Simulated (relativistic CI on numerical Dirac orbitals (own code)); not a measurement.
# Md XCIX: sensitivity of the levels to the model

Base calculation: Dirac-Coulomb-Breit CI, KLI orbitals optimised for each configuration, model QED, unscaled Slater integrals.

CI space (outside the closed core 1s2): 2s, 2p, 3s, 3p, 3d, 4s, 4p, 4d, 4f, 5s, 5p, 5d, 5f, 5g, 6s, 6p, 6d. Levels of other configurations are missing.

Variants: (1) non-relativistic limit. Shifts of the energy above 2s ²S1/2, in eV, for the lowest level and the first level of each name with at least 55 % of one term (blank where a level changes its place among those of its configuration and J or its character, or is not in the variant):

| Level | Base | Δ(1) |
| --- | --- | --- |
| 2s ²S1/2 | 0.0 | 0.0 |
| 2p ²P°1/2 | 326.2 | -137.8 |
| 2p ²P°3/2 | 7012.6 | -6824.2 |
| 3s ²S1/2 | 23934.7 | -5219.7 |
| 3p ²P°1/2 | 24015.5 | -5247.6 |
| 3p ²P°3/2 | 26016.4 | -7248.5 |
| 3d ²D3/2 | 26024.9 | -7234.2 |
| 3d ²D5/2 | 26498.2 | -7707.4 |
| 4s ²S1/2 | 31969.3 | -6727.2 |
| 4p ²P°1/2 | 32000.6 | -6736.5 |
| 4p ²P°3/2 | 32831.9 | -7567.8 |
| 4d ²D3/2 | 32835.8 | -7562.3 |
| 4f ²F°5/2 | 33037.3 | -7763.3 |
| 4d ²D5/2 | 33037.7 | -7764.2 |

At this charge energies of transitions that change n are usually good to better than 1 %, and those within a shell (Δn = 0) to a few per cent.

Ionisation energy from the two ground configurations alone: base 41535.1 eV. The NIST ASD value (theoretical) is 41548 eV.

Run times: of two timed runs behind this, the shorter needed 0.17 s of wall time and the longer 0.91 s, on one thread (processor not recorded).
